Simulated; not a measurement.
Relaxations of different proposals for one formula. C3H6Ge, drawn as C#C[CH2][GeH3]. Multiplicity 1 throughout.

Atoms are numbered as in this geometry, which each start damages in one way:

```xyz
10

C      2.3652     0.3622     0.1618
C      1.2933    -0.1895     0.1485
C     -0.0072    -0.8605     0.1326
Ge    -1.4103     0.4452    -0.1988
H      3.3059     0.8468     0.1734
H     -0.1831    -1.3500     1.1125
H     -0.0188    -1.6261    -0.6703
H     -2.7850    -0.2703    -0.2147
H     -1.1652     1.1282    -1.5685
H     -1.3948     1.5141     0.9235
```
Charge 0, spin multiplicity 1.

Level of theory: PBE0/def2-TZVP, restricted.

```tsv
	start	first stationary point	final structure	point group	ΔE (kcal/mol)
A	all coordinates scaled by 0.85	minimum	same bonds	Cs	0.0
B	bond C1-H5 stretched by 0.5 A	minimum	same bonds	Cs	0.0
C	H5 moved onto Ge4	very flat minimum	complex of C3H2 + GeH4 (closest contact H···H 3.1 Å)	C1	88.4
D	bond C3-H7 stretched by 0.5 A	minimum	same bonds	Cs	0.0
E	all coordinates scaled by 1.40	minimum	same bonds	Cs	0.0
```

ΔE is the electronic energy of the final structure above the lowest one found. Bonds are judged by distance (1.2 times the sum of covalent radii, 1.32 for bridging hydrogen, 1.5 where pieces are held stiffly; atoms across a flat four-ring of two O, N, S or halogen bridges, and doubly bridged s-block atoms, are not joined). A few starts can't show that the lowest structure is among them.
C: Distances between the pieces and their soft modes are only loosely converged.
